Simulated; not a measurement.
Problem. Species: No99+. Configuration: [He] 2s1. Calculated with a radial shooting solver on a logarithmic mesh with Libxc functionals: non-relativistic Kohn-Sham, exchange-only LDA, spin-polarised, spherical densities, point nucleus; open shells are filled with parallel spins first (spin-orbit coupling, left out, can overturn this in heavy ions); relativity is left out, which matters for an element this heavy. Some entries of the table are withheld. Estimate them.

| orbital | occ. | eigenvalue (Ry) | <r> (bohr) | <1/r> (bohr^-1) |
|---|---|---|---|---|
| 1s up | 1 | (1) | 0.01478 | 101.6 |
| 1s down | 1 | (2) | 0.01477 | 101.6 |
| 2s up | 1 | -2507.708 | 0.05955 | 25.16 |
| 2s down | 0 | -2495.896 | 0.05958 | 25.15 |

Solution. 
(1) 1s up eigenvalue (Ry): -10182.61
(2) 1s down eigenvalue (Ry): -10180.23

Timing: the run behind this needed 0.08 s (wall time) on one thread of Arm Neoverse N1. The host was shared, so the time is rough.
